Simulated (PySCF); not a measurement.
## What PySCF settings do for HgSe

Base input, run as `OMP_NUM_THREADS=1 python input.py` with PySCF 2.14:

```python
from pyscf import gto, dft

mol = gto.M(
    atom='Hg 0 0 0; Se 0 0 2.084',
    basis='def2-svpd',
    ecp={'Hg': 'def2-svpd'},
    charge=0,
    spin=0,
    symmetry=True,
    verbose=4,
)
mf = dft.RKS(mol, xc='hcth407')
mf.kernel()
mf.mulliken_pop()
mf.dip_moment()
print('orbital energies (hartree):', mf.mo_energy[..., max(0, mol.nelec[1]-3):mol.nelec[0]+3].round(4))
```

Base result: E(SCF) = -2556.481998 Eh, 12 cycles, μz(SCF) = -3.85 D. Stability towards an unrestricted solution was not tested. The bond length is a typed value, not an optimised one.

Run time: 3.8 s on 1 thread of Arm Neoverse V2 (shared host), peak memory 0.27 GiB.

Each row names what differs from the base; energies in brackets are changes from the base.

| change | result | wall time (s) |
| --- | --- | --- |
| geometry: bond 2.084 → bond 2.605 | not converged: SCF after 50 cycles | 11 |
| electric field along z (a.u.): none → 0.01; point-group symmetry: on → off | E(SCF) = -2556.471000 Eh (+0.2993 eV), 13 cycles, μz(SCF) = -1.73 D | 4 |
| geometry: bond 2.084 → bond 0.1 [unsound on purpose] | not converged: SCF after 50 cycles | 11 |
| step after the SCF: analyze → mp2; SCF type: RKS → RHF; functional: hcth407 → none (Hartree–Fock); frozen orbitals: default → 9 | E(SCF) = -2551.995082 Eh, 11 cycles, E(MP2) − E(SCF) = -0.62370 Eh, μz(SCF) = -5.51 D | 1.5 |
| density fitting: none → cc-pvdz-jkfit | stops with BasisNotFoundError (Basis set not found for Hg in cc-pvdz-jkfit) | 0.9 |
| SCF type: RKS → ROKS | E(SCF) = -2556.481998 Eh (+0.0000 eV), 12 cycles, μz(SCF) = -3.85 D | 6.3 |
| functional: hcth407 → hf,lyp | E(SCF) = -2554.387192 Eh, 11 cycles, μz(SCF) = -5.49 D | 3.7 |
| geometry: bond 2.084 → bond 1.834 | E(SCF) = -2556.339261 Eh (+3.8841 eV), 12 cycles, μz(SCF) = -3.34 D | 3.9 |
| basis set: def2-svpd → sbkjc [with its own core potential] | E(SCF) = -163.566538 Eh, 13 cycles, μz(SCF) = -3.93 D | 1.8 |
| step after the SCF: analyze → gradient | E(SCF) = -2556.481998 Eh (+0.0000 eV), 12 cycles, μz(SCF) = -3.85 D, gradient on the second atom -0.1503 Eh/bohr | 7.8 |
| functional: hcth407 → wb97x | E(SCF) = -2554.731842 Eh, 12 cycles, μz(SCF) = -4.45 D | 8.6 |
| functional: hcth407 → x3lyp | E(SCF) = -2554.605295 Eh, 12 cycles, μz(SCF) = -3.93 D | 4.1 |
| core potential: on → off [unsound on purpose] | not converged: SCF after 50 cycles | 16 |
| functional: hcth407 → wb97 | E(SCF) = -2554.835161 Eh, 12 cycles, μz(SCF) = -4.55 D | 8.4 |
| convergence threshold: default → 1e-05 | E(SCF) = -2556.481993 Eh (+0.0001 eV), 9 cycles, μz(SCF) = -3.91 D | 3.1 |
| integration grid: default → (20, 50) [unsound on purpose] | not converged: SCF after 50 cycles | 1.8 |
| functional: hcth407 → b3lyp | E(SCF) = -2554.770344 Eh, 12 cycles, μz(SCF) = -3.91 D | 4 |

Task: Order these changes by how far they move the SCF energy from the base, largest first: (1) SCF type: RKS → ROKS; (2) convergence threshold: default → 1e-05; (3) electric field along z (a.u.): none → 0.01; point-group symmetry: on → off; (4) geometry: bond 2.084 → bond 1.834.

Result: (4) +3.8841 eV, (3) +0.2993 eV, (2) +0.0001 eV, (1) +0.0000 eV.
